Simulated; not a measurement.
Job for the program: SC-NEVPT2 on CASSCF(2,2)/cc-pVDZ on CH8BN (SMILES BC.N), a point of a bond scan (R = 2.953 Å).

Input:
```yaml
crystal:
  periodic: [false, false, false]
  atoms:
    - {symbol: B, position_ang: [0.47150105, 0.47186612, 0.26880009]}
    - {symbol: H, position_ang: [0.88695930, 0.39080059, 1.40556009]}
    - {symbol: H, position_ang: [1.20451910, 1.12622213, -0.44246864]}
    - {symbol: C, position_ang: [-1.08881361, 0.84426994, 0.14887803]}
    - {symbol: H, position_ang: [-1.55957797, 3.57939651, 1.15642469]}
    - {symbol: H, position_ang: [-1.74158437, 0.18676429, 0.73783852]}
    - {symbol: H, position_ang: [-1.46303696, 0.83183889, -0.88315887]}
    - {symbol: N, position_ang: [0.64445688, -1.08099754, -0.31944053]}
    - {symbol: H, position_ang: [0.08363472, -1.73594389, 0.21942665]}
    - {symbol: H, position_ang: [1.61403365, -1.37922830, -0.27151201]}
    - {symbol: H, position_ang: [0.34282354, -1.13570092, -1.28891406]}
basis:
  gaussian:
    orbitals: cc-pVDZ
    pivot_positions_ang: [[0.47150105, 0.47186612, 0.26880009], [0.88695930, 0.39080059, 1.40556009], [1.20451910, 1.12622213, -0.44246864], [-1.08881361, 0.84426994, 0.14887803], [-1.55957797, 3.57939651, 1.15642469], [-1.74158437, 0.18676429, 0.73783852], [-1.46303696, 0.83183889, -0.88315887], [0.64445688, -1.08099754, -0.31944053], [0.08363472, -1.73594389, 0.21942665], [1.61403365, -1.37922830, -0.27151201], [0.34282354, -1.13570092, -1.28891406]]
magnetization: {spin_polarized: false}
correlation: {method: sc_nevpt2, electrons: outside_noble_gas, active_space: {window: {electrons: 2, orbitals: 2}}}
output: {orbitals: {seedname: ./end}}
```

The head of its log:

```
WARN dft: RAYON_NUM_THREADS=1 ignored (pool sized by the plan → 1); use --threads N
Functional definition: HF
integrals: 0.03 GiB planned
880 factors; integrals over basis functions are off by at most 3.0e-4 eV
mean field: 0.14 GiB planned
mean field evaluation 1: about -3297.7826 eV, gradient 3.8e1 eV
mean field evaluation 2: about -3297.7822 eV, gradient 3.8e1 eV
mean field evaluation 4: about -3303.8771 eV, gradient 4.4e0 eV
mean field evaluation 8: about -3304.0080 eV, gradient 2.8e-1 eV
mean field evaluation 16: about -3300.9567 eV, gradient 7.1e-1 eV
mean field evaluation 32: about -3300.9373 eV, gradient 2.5e-1 eV
mean field -3304.00832379 eV, -121.4200663618 hartree, gradient 4.9e-7 eV, S^2 0.000000; 2 other end points of the search recorded, 0 dependent functions left out; unrestricted orbitals would lower it
reference -3304.00832379 eV, -121.4200663618 hartree; 13, 13 occupied and 69, 69 virtual orbitals, 880 factors
```

Task: What total energy does the run end on?

Result: -121.9431 hartree.
